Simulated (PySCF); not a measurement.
## How methods differ on the ionisation energy of At⁺

At⁺ [Xe] 4f14 5d10 6s2 6p4 (3P) → At²⁺ [Xe] 4f14 5d10 6s2 6p3 (4S), as a difference of total energies. All numbers are calculated (PySCF 2.14, the spin-free X2C one-electron Hamiltonian (Gaussian nucleus), in aug-cc-pVQZ-DK3). Correlated levels: valence: [Xe] 4f14 5d10 frozen. The calculations carry no spin-orbit coupling.

```tsv
method	ionisation energy (eV)
UHF	16.656
MP2 (valence)	17.385
SCS-MP2 (valence)	17.467
CCSD (valence)	17.513
CCSD(T) (valence)	17.544
```

Task: How much does correlation contribute at CCSD(T) (valence)?

Result: 17.544 − (16.656) = 0.888 eV, measured against UHF.

Spin-orbit coupling is strong in these open shells (close to jj coupling). The scalar numbers leave it out and a first-order estimate fails, so it can dominate the gap to the real levels.

Errors of the correlated levels include the incompleteness of this basis and the frozen core.

For comparison: 17.88 ± 0.02 eV (semi-empirical (NIST evaluation); NIST Atomic Spectra Database, ionization energies).
